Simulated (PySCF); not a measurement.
**A survey of ²⁹Si NMR shifts**

[PySCF: PBE0/pcSseg-1 with gauge-including orbitals; GFN2-xTB geometry; no solvent; a single conformation; no relativistic terms; averaged over atoms made equivalent by symmetry, fast rotation or ring inversion]

Shieldings were converted by a linear fit to measured shifts: ²⁹Si: δ = 279.94 − 0.822σ (rms 8.9 ppm, 72 shifts, 25.8 ppm with the 6 outliers that the fit left out vs TMS, solution or neat liquid). Occasional misses reach two or three times the rms, and more in compound classes unlike the fitted ones.

Q: Give the ²⁹Si shifts of `FC(F)O[C@H]([SiH3])C[SiH3]`, `C#C[Si@@](C)(P)[SiH2]C=C`, `FC(F)OCC([SiH3])[SiH3]`, `F[C@H]1C[C@@H](N[SiH3])C1`, `NCCC[Si@@H](N)O[SiH3]`, `[SiH3]N[C@@H]1C=CCC[Si@H]1Cl`, `C[Si@@](O)(S)C=O`.

A: 
| compound | environment | δ (ppm) |
| --- | --- | --- |
| [F:1][CH:2]([F:3])[O:4][C@H:5]([SiH3:6])[CH2:7][SiH3:8] | Si6: silicon bonded to C, 3 H | -59.9 |
| [F:1][CH:2]([F:3])[O:4][C@H:5]([SiH3:6])[CH2:7][SiH3:8] | Si8: silicon bonded to C, 3 H | -65.6 |
| [CH:1]#[C:2][Si@@:3]([CH3:4])([PH2:5])[SiH2:6][CH:7]=[CH2:8] | Si3: silicon bonded to 2 C, P, Si | -44.5 |
| [CH:1]#[C:2][Si@@:3]([CH3:4])([PH2:5])[SiH2:6][CH:7]=[CH2:8] | Si6: silicon bonded to C, Si, 2 H | -60.3 |
| FC(F)OCC([SiH3])[SiH3] | silicon bonded to C, 3 H (×2) | -65.2 |
| F[C@H]1C[C@@H](N[SiH3])C1 | silicon bonded to N, 3 H | -63.6 |
| [NH2:1][CH2:2][CH2:3][CH2:4][Si@@H:5]([NH2:6])[O:7][SiH3:8] | Si5: silicon bonded to C, N, O, H | -22.5 |
| [NH2:1][CH2:2][CH2:3][CH2:4][Si@@H:5]([NH2:6])[O:7][SiH3:8] | Si8: silicon bonded to O, 3 H | -45.0 |
| [SiH3:1][NH:2][C@@H:3]1[CH:4]=[CH:5][CH2:6][CH2:7][Si@H:8]1[Cl:9] | Si8: silicon bonded to 2 C, Cl, H, in a 6-membered ring | -3.9 |
| [SiH3:1][NH:2][C@@H:3]1[CH:4]=[CH:5][CH2:6][CH2:7][Si@H:8]1[Cl:9] | Si1: silicon bonded to N, 3 H | -55.0 |
| C[Si@@](O)(S)C=O | silicon bonded to 2 C, O, S | -21.8 |

Q: Order these by ²⁹Si shift, lowest first.
A. CO[Si@@H](F)OC(C)C
B. CC[Si](F)(OC)OC
C. CS[C@H]1C[SiH2]1
D. FC[C@@H]1CCN[SiH2]1

A: C (-130.3 ppm, silicon bonded to 2 C, 2 H, in a 3-membered ring), A (-62.4 ppm, silicon bonded to F, 2 O, H), B (-47.6 ppm, silicon bonded to C, F, 2 O), D (-25.5 ppm, silicon bonded to C, N, 2 H, in a 5-membered ring).

Cost: 11 timed runs behind this (PBE0/pcSseg-1 NMR shielding; inputs of 12 to 22 atoms) took 27 s to 2.9 min of wall time each (median 54 s), on one thread of various Arm Neoverse and Intel Xeon processors. The hosts were shared, so the times are rough.
